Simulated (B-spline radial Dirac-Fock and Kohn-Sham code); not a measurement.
Conversion-electron coefficients: Lr, 172 keV

Z = 103 (lawrencium), transition energy 172 keV. These are calculated numbers from a radial B-spline solver; the model is a Dirac-Hartree-Slater potential of the neutral atom with a Latter tail (no hole, which puts coefficients of high multipoles low close above an edge), finite nucleus with surface currents. Subshells that would emit electrons below 1 keV are left out.

Input of the calculation (task.json; shells as n, l, electrons):

```json
{"items": [{
  "Z": 103,
  "q": 0,
  "cfg": [[1, 0, 2], [2, 0, 2], [2, 1, 6], [3, 0, 2], [3, 1, 6], [3, 2, 10], [4, 0, 2], [4, 1, 6], [4, 2, 10], [4, 3, 14], [5, 0, 2], [5, 1, 6], [5, 2, 10], [5, 3, 14], [6, 0, 2], [6, 1, 6], [7, 0, 2], [7, 1, 1]],
  "A": 266,
  "rrms": 5.9465,
  "do": "conversion",
  "gamma": [172.0],
  "edges": {"K": 153808.16, "L1": 30147.15, "L2": 29286.11, "L3": 22394.45, "M1": 7905.03, "M2": 7489.6, "M3": 5851.07, "M4": 5188.44, "M5": 4880.1, "N1": 2155.62, "N2": 1957.05, "N3": 1503.98, "N4": 1188.46, "N5": 1109.03, "N6": 691.93, "N7": 669.27, "O1": 511.31, "O2": 426.61, "O3": 305.47, "O4": 180.62, "O5": 162.74, "P1": 78.62}
}]}
```

Run with: `python xray2_run.py task.json out`

```tsv
subshell	electron energy (keV)	E1	E2	M2	M3	M5
K	18.19	0.122	0.113	27.5	26.4	7.80
L1	141.85	0.0169	0.160	12.5	59.9	1380
L2	142.71	0.0103	1.45	1.84	11.1	368
L3	149.61	0.00620	0.602	2.08	60.1	6760
M1	164.09	0.00402	0.0502	3.42	19.1	618
M2	164.51	0.00250	0.408	0.559	3.76	157
M3	166.15	0.00164	0.182	0.646	20.2	2860
M4	166.81	0.000110	0.00318	0.0130	0.391	90.8
M5	167.12	0.000111	0.00118	0.000512	0.197	336
total		0.167	3.22	50.4	219	14300
```

Problem. For a pure M3 transition, what fraction of decays emits a photon?

Solution. 1/(1 + α) = 0.00455 with the total α = 219; the total includes the outer subshells that are not listed.
